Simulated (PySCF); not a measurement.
# Identify the compound

An unknown has the formula C7H10NOP. Its calculated NMR data are:

¹H NMR (400 MHz, computed): δ 8.35 (m, 1H), 6.91 (m, 1H), 6.16 (m, 1H), 5.35 (m, 1H), 2.89 (s, 6H).

¹³C{¹H} NMR (computed): δ 179.8 (CH), 168.7 (C), 137.3 (CH), 124.8 (C), 117.8 (CH2), 44.0 (CH3, 2C).

[PySCF 2.14: GIAO PBE0/pcSseg-1 shieldings; geometry: GFN2-xTB; relativity neglected; gas phase; one conformer; one averaged value for each set of equivalent atoms]

Chemical shifts δ = σref − σ; ¹H, ¹³C against TMS, all at this level.

Q: Which candidate is it?
A. C=C[P@@](C)(=O)n1cccc1
B. C=Cc1pcoc1N(C)C
C. C=Cc1oc(N(C)C)cp1

A: B. 

- 6 carbon signals for 7 carbons: some carbons are equivalent by symmetry or fast rotation.
- Carbon types of the structure: 2 × C, 2 × CH, 1 × CH2, 2 × CH3, which accounts for all hydrogens.
- δC 179.8: aromatic CH next to the ring oxygen.
- δC 168.7: aromatic carbon bearing nitrogen; the electronegative substituent deshields the carbon that carries it.
- δC 137.3: alkene CH; an sp2 carbon of a C=C bond.
- δC 124.8: substituted aromatic carbon.
- δC 117.8: terminal =CH2 carbon; as expected for a trigonal carbon in a double bond.

The others: C=Cc1oc(N(C)C)cp1 has carbons computed at 192.7, 168.5, 137.0, 110.3, 98.9, 39.8; C=C[P@@](C)(=O)n1cccc1 would give 5 carbon signals, not 6.

Splittings by ³¹P in the carbon and heteronuclear signals aren't shown, as no couplings were computed. Shifts are as computed. Against solution values, carbons near 30 ppm lie about +3 ppm off and those near 130 ppm about +5 ppm. Of 1211 compounds with measured shifts, 218 miss one by over three times the rms of a fit or turn the order of signals round; such compounds aren't used in these exercises. Multiplicities follow the n + 1 count of equivalent neighbours, as no J values were calculated; m marks all less simple cases, F and P coupling included.

Run times: 3 timed runs behind this (PBE0/pcSseg-1 NMR shielding; inputs of 20 atoms) needed 40 s to 2.2 min of wall time each, on one thread of Arm Neoverse V2 (where recorded). Some hosts were shared, so the times are rough.
